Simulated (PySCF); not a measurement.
Work out the structure from these simulated measurements.

Formula: C7H15P.

* UV, first state: lowest singlet excitation: 4.51 eV (275 nm, f = 0.015) [TDDFT wB97X-D/def2-SVPD]
* Dipole: 0.22 D [wB97X-D/def2-SVPD]
* Rotational structure: rotational constants A, B, C: 2.162, 1.308, 1.189 GHz [PBE0-D3(BJ)/def2-SVP]
* 13C NMR: chemical shifts (computed TMS as zero) by class: 151.1 (2 C), 127.6 (2 C), 33.5 (1 C), 32.0 (1 C), 28.0 (1 C) ppm [GIAO PBE0/pcSseg-1]
* NMR, other nuclei: isotropic shieldings of nuclei other than C and H, by class: 467 (1 P) ppm [GIAO PBE0/pcSseg-1]
* Polarisability: 116.6 au [wB97X-D/def2-SVPD]
* Valence photoelectron: vertical ionisation energy: 7.35 eV [ΔSCF wB97X-D/def2-SVPD]
* Triplet: lowest triplet excitation (Tamm–Dancoff): 4.19 eV [TDA wB97X-D/def2-SVPD]
* XPS: P2p3/2 136.9, C1s 288.8, C1s 289.0, C1s 290.0 (×2), C1s 290.1, C1s 290.2 (×2), P1s 2151.0 eV [ΔSCF SCAN, pcX-2 on the ionised atom, pcseg-1 elsewhere, spin-free X2C, 2p3/2 from a spin–orbit splitting computed afterwards within the 2p shell]
* 1H NMR: chemical shifts (computed TMS as zero) by class: 6.60 (2 H), 5.91 (2 H), 5.81 (2 H), 1.48 (3 H), 0.48 (3 H), 0.11 (3 H) ppm [GIAO PBE0/pcSseg-1]

Electronic properties: PySCF, gas phase, density fitting. Levels stand in brackets. Isolated species at its PBE0-D3(BJ)/def2-SVP geometry, gas phase. NMR classes are plain means over equivalent atoms (diastereotopic ones count apart unless rotation or inversion swaps them), as if these changed places fast.

Question: What is the compound? Reason from the data.

Answer: Numbering: `[CH2:1]=[CH:2][P:3]([CH3:4])([CH3:5])([CH3:6])[CH:7]=[CH2:8]`. 7 carbons fall into 5 classes; from least to most shielded: alkene CH carbon [C2/C7] (151.1 ppm, 2 C), terminal =CH2 carbon [C1/C8] (127.6 ppm, 2 C), sp3 carbon bound to phosphorus [C6] (33.5 ppm), sp3 carbon bound to phosphorus [C4] (32.0 ppm), sp3 carbon bound to phosphorus [C5] (28.0 ppm). Hydrogen classes from least to most shielded: 2 H on 2 alkene CH carbons, C2/C7 (6.60 ppm), 2 H on 2 terminal =CH2 carbons, C1/C8 (5.91 ppm), 2 H on 2 terminal =CH2 carbons, C1/C8 (5.81 ppm), 3 H on an sp3 carbon bound to phosphorus, C5 (1.48 ppm, a mean of values up to 0.9 ppm apart in this geometry), 3 H on an sp3 carbon bound to phosphorus, C4 (0.48 ppm, a mean of values up to 1.3 ppm apart in this geometry), 3 H on an sp3 carbon bound to phosphorus, C6 (0.11 ppm). The other shieldings belong to: 467 ppm, phosphorus bonded to 5 C [P3]. The core levels belong to: P2p3/2 136.9 eV, phosphorus bonded to 5 C [P3]; C1s 288.8 eV, sp3 carbon bound to phosphorus [C6]; C1s 289.0 eV, sp3 carbon bound to phosphorus [C4]; C1s 290.0 eV, alkene CH carbon [C2/C7]; C1s 290.1 eV, sp3 carbon bound to phosphorus [C5]; C1s 290.2 eV, terminal =CH2 carbon [C1/C8]; P1s 2151.0 eV, phosphorus bonded to 5 C [P3]. The hole state at 290.0 eV has ⟨S²⟩ = 0.84 against 0.75, so that value is less sure. The first electron is taken from the HOMO, whose largest Löwdin shares are 0.24 on an sp3 carbon bound to phosphorus, 0.20 on an sp3 carbon bound to phosphorus, 0.18 on the phosphorus bonded to 5 C and 0.07 on an sp3 carbon bound to phosphorus. By its constants the optimised geometry is an asymmetric top. Structure: `C=CP(C)(C)(C)C=C`. Computed isomers that give other values at the same levels: `CCCP1CC(C)C1` (core binding energies: P2p3/2 135.5, C1s 289.9 (×2), C1s 290.1, C1s 290.4, C1s 290.5, C1s 290.5, C1s 290.5, P1s 2149.1 eV); `CP1CCCCCC1` (core binding energies: P2p3/2 135.6, C1s 290.0 (×2), C1s 290.2, C1s 290.3 (×2), C1s 290.3 (×2), P1s 2149.1 eV); `C=C(C)PCCCC` (rotational constant A: 4.309 GHz; this holds for the one conformer computed). The assignments are read from this structure; whether some other isomer fits the data as well wasn't checked.

Shape of the structure used: `[CH2:1]=[CH:2][P:3]([CH3:4])([CH3:5])([CH3:6])[CH:7]=[CH2:8]`: C1–C2–P3–C4 59°, C2–P3–C7–C8 -153°.

Time and hardware: 7 timed runs behind this (inputs of 23 atoms) took 36 s to 3 min of wall time each (median 2.7 min), on one thread of various Arm Neoverse and Intel Xeon processors. For example: PBE0/pcSseg-1 NMR shielding, 36 s; PBE0-D3(BJ)/def2-SVP geometry optimisation (2 runs), 2.9 to 3 min each; TDDFT wB97X-D/def2-SVPD, 3 min. Each time covers all that its run computed. The hosts were shared with other jobs.
